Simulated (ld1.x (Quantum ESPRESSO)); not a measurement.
**Pseudopotential generation for Ag (Z = 47): TM, PBE, fully relativistic.**

The input file (ld1.x (Quantum ESPRESSO) 7.5):

```
&input
   title='Ag', zed=47., rel=2, dft='PBE', iswitch=3,
   config='[Kr] 4d10 4f-2 5s0.75 5p0.25', rel_dist='average',
   nld=7, rlderiv=3.75, eminld=-3.0, emaxld=5.0, deld=0.02
 /
 &inputp
   pseudotype=2, tm=.true., lloc=1,
   nlcc=.true., new_core_ps=.true., rcore=1.05,
   file_pseudopw='Ag.UPF', file_wfcaegen='ae.wfc', file_wfcncgen='nc.wfc', file_beta='beta', file_chi='chi'
 /
4
5S  1  0   0.75   0.00  2.05  2.05  0.0
4D  3  2  10.00   0.00  1.70  1.70  0.0
4F  4  3  -2.00  -0.15  3.45  3.45  0.0
5P  2  1   0.25   0.00  3.45  3.45  0.0
 &test
   configts(1)='4d10 5s0.75 5p0.25'
 /
```

Command:

```bash
ld1.x < Ag.in > Ag.out
```

Output (shortened: banner, matrices, multipoles, cross overlaps and the repeated all-electron block are left out):

```
Program LD1 v.7.5
     --------------------------- All-electron run ----------------------------

     Ag
     dirac relativistic calculation

     atomic number is 47.00
     dft =PBE   lsd =0 sic =0 latt =0  beta=0.20 tr2=1.0E-14
     Exchange-correlation= PBE
                           (   1   4   3   4   0   0   0)
     mesh =1237 r(mesh) =  99.46963 a.u. xmin = -7.00 dx = 0.01250
     1 Ry =  13.60569312 eV, c = 137.03599908

     n l j   nl                  e(Ry)          e(Ha)          e(eV)
     Spin orbit split results
     1 0 0.5 1S 1( 2.00)     -1860.7010      -930.3505    -25316.1262
     2 0 0.5 2S 1( 2.00)      -273.9227      -136.9613     -3726.9081
     2 1 0.5 2P 1( 2.00)      -254.5489      -127.2744     -3463.3139
     2 1 1.5 2P 1( 4.00)      -241.6625      -120.8312     -3287.9854
     3 0 0.5 3S 1( 2.00)       -50.2530       -25.1265      -683.7267
     3 1 0.5 3P 1( 2.00)       -42.5478       -21.2739      -578.8924
     3 1 1.5 3P 1( 4.00)       -40.2736       -20.1368      -547.9506
     4 0 0.5 4S 1( 2.00)        -7.0234        -3.5117       -95.5587
     4 1 0.5 4P 1( 2.00)        -4.6019        -2.3009       -62.6118
     4 1 1.5 4P 1( 4.00)        -4.2283        -2.1142       -57.5293
     3 2 1.5 3D 1( 4.00)       -26.6377       -13.3188      -362.4240
     3 2 2.5 3D 1( 6.00)       -26.1797       -13.0899      -356.1934
     4 2 1.5 4D 1( 4.00)        -0.6131        -0.3066        -8.3417
     4 2 2.5 4D 1( 6.00)        -0.5721        -0.2860        -7.7835
     5 0 0.5 5S 1( 0.75)        -0.3526        -0.1763        -4.7972
     5 1 0.5 5P 1( 0.08)        -0.0823        -0.0411        -1.1196
     5 1 1.5 5P 1( 0.17)        -0.0739        -0.0369        -1.0049
     Averaged results
     1 0     1S 1( 2.00)     -1860.7010      -930.3505    -25316.1262
     2 0     2S 1( 2.00)      -273.9227      -136.9613     -3726.9081
     2 1     2P 1( 6.00)      -245.9579      -122.9790     -3346.4283
     3 0     3S 1( 2.00)       -50.2530       -25.1265      -683.7267
     3 1     3P 1( 6.00)       -41.0317       -20.5158      -558.2646
     4 0     4S 1( 2.00)        -7.0234        -3.5117       -95.5587
     4 1     4P 1( 6.00)        -4.3528        -2.1764       -59.2235
     3 2     3D 1(10.00)       -26.3629       -13.1815      -358.6857
     4 2     4D 1(10.00)        -0.5885        -0.2942        -8.0067
     5 0     5S 1( 0.75)        -0.3526        -0.1763        -4.7972
     5 1     5P 1( 0.25)        -0.0767        -0.0383        -1.0431

     final scf error:  6.9E-15 reached in  27 iterations

     Etot =  -10634.419738 Ry,   -5317.209869 Ha, -144688.651495 eV

     Ekin =   11129.479298 Ry,    5564.739649 Ha,  151424.279948 eV
     Encl =  -25788.776441 Ry,  -12894.388221 Ha, -350874.178278 eV
     Eh   =    4323.730075 Ry,    2161.865037 Ha,   58827.344545 eV
     Exc  =    -298.852669 Ry,    -149.426335 Ha,   -4066.097710 eV

     normalization and overlap integrals

     s(1S/1S) =  1.000000  <r> =   0.0311  <r2> =    0.0013  r(max) =   0.0202
     s(2S/2S) =  1.000000  <r> =   0.1345  <r2> =    0.0214  r(max) =   0.1136
     s(2P/2P) =  1.000000  <r> =   0.1141  <r2> =    0.0160  r(max) =   0.0885
     s(2P/2P) =  1.000000  <r> =   0.1192  <r2> =    0.0173  r(max) =   0.0930
     s(3S/3S) =  1.000000  <r> =   0.3683  <r2> =    0.1553  r(max) =   0.3328
     s(3P/3P) =  1.000000  <r> =   0.3600  <r2> =    0.1507  r(max) =   0.3206
     s(3P/3P) =  1.000000  <r> =   0.3709  <r2> =    0.1598  r(max) =   0.3287
     s(4S/4S) =  1.000000  <r> =   0.9122  <r2> =    0.9436  r(max) =   0.8186
     s(4P/4P) =  1.000000  <r> =   0.9798  <r2> =    1.1014  r(max) =   0.8606
     s(4P/4P) =  1.000000  <r> =   1.0115  <r2> =    1.1744  r(max) =   0.8824
     s(3D/3D) =  1.000000  <r> =   0.3437  <r2> =    0.1409  r(max) =   0.2725
     s(3D/3D) =  1.000000  <r> =   0.3472  <r2> =    0.1436  r(max) =   0.2759
     s(4D/4D) =  1.000000  <r> =   1.3983  <r2> =    2.4282  r(max) =   1.0252
     s(4D/4D) =  1.000000  <r> =   1.4241  <r2> =    2.5268  r(max) =   1.0381
     s(5S/5S) =  1.000000  <r> =   3.1317  <r2> =   11.4512  r(max) =   2.4902
     s(5P/5P) =  1.000000  <r> =   5.1312  <r2> =   32.3211  r(max) =   3.6232
     s(5P/5P) =  1.000000  <r> =   5.4186  <r2> =   36.0250  r(max) =   3.8569

     ------------------------ End of All-electron run ------------------------

     --------------------- Generating NC pseudopotential ---------------------

      Generating local pot.: lloc=1, j= 0.50, matching radius rcloc =   3.4500

      Generating local pot.: lloc=1, j= 1.50, matching radius rcloc =   3.4500

      Computing core charge for nlcc:

       r > 1.05 : true rho core
      Core charge pseudized with two Bessel functions
      Integrated core pseudo-charge :  12.00

     Fully relativistic calculation: |psi|^2

     Wfc 5S LC norm =  0.99996255 SC norm =  0.00003660 missing  0.00000085

     Wfc 4D LC norm =  0.99979179 SC norm =  0.00020820 missing  0.00000001

     Wfc 4D LC norm =  0.99979777 SC norm =  0.00020212 missing  0.00000010

      Wfc   5S  rcut= 2.064  Using Troullier-Martins method

      Wfc   4D  rcut= 1.690  Using Troullier-Martins method

      Wfc   4D  rcut= 1.690  Using Troullier-Martins method

      Wfc   4F  rcut= 3.490  Using Troullier-Martins method

      Wfc   4F  rcut= 3.490  Using Troullier-Martins method

     ------------------- End of pseudopotential generation -------------------

     Computing logarithmic derivative in   3.73827
     Computing logarithmic derivative in   3.73827
     Computing the partial wave expansion
     R is outside the sphere for l=    0 j= 0.50
       no projector for channel:   1
       no projector for channel:   1
     R is outside the sphere for l=    2 j= 1.50
     R is outside the sphere for l=    2 j= 2.50
     R is outside the sphere for l=    3 j= 2.50
     R is outside the sphere for l=    3 j= 3.50

     ---------------------- Testing the pseudopotential ----------------------

     Ag
     dirac relativistic calculation

     atomic number is 47.00   valence charge is 11.00
     dft =PBE   lsd =0 sic =0 latt =0  beta=0.20 tr2=1.0E-14
     mesh =1237 r(mesh) =  99.46963 xmin = -7.00 dx = 0.01250

     n l  j  nl             e AE (Ry)       e PS (Ry)    De AE-PS (Ry)
     3 2 1.5 4D   1( 4.00)       -0.61310       -0.61310       -0.00000
     3 2 2.5 4D   1( 6.00)       -0.57207       -0.57208        0.00001
     1 0 0.5 5S   1( 0.75)       -0.35259       -0.35259        0.00000
     2 1 0.5 5P   1( 0.08)       -0.08229       -0.07647       -0.00581  !
     2 1 1.5 5P   1( 0.17)       -0.07386       -0.07647        0.00261

     eps = 8.3E-15  iter =  9

     Etot =  -10634.419738 Ry,   -5317.209869 Ha, -144688.651495 eV
     Etotps =   -98.106846 Ry,     -49.053423 Ha,   -1334.811637 eV

     Ekin =      66.225323 Ry,      33.112662 Ha,     901.041427 eV
     Encl =    -128.938499 Ry,     -64.469250 Ha,   -1754.297654 eV
     Ehrt =      71.192046 Ry,      35.596023 Ha,     968.617125 eV
     Ecxc =     -39.387260 Ry,     -19.693630 Ha,    -535.890978 eV
     (Ecc =     -22.587260 Ry,     -11.293630 Ha,    -307.315322 eV)
     Epseu=     -67.198455 Ry,     -33.599227 Ha,    -914.281557 eV

     ---------------------- End of pseudopotential test ----------------------
```

Generation and configuration tests took about 2.5 s on one core of a shared server CPU.
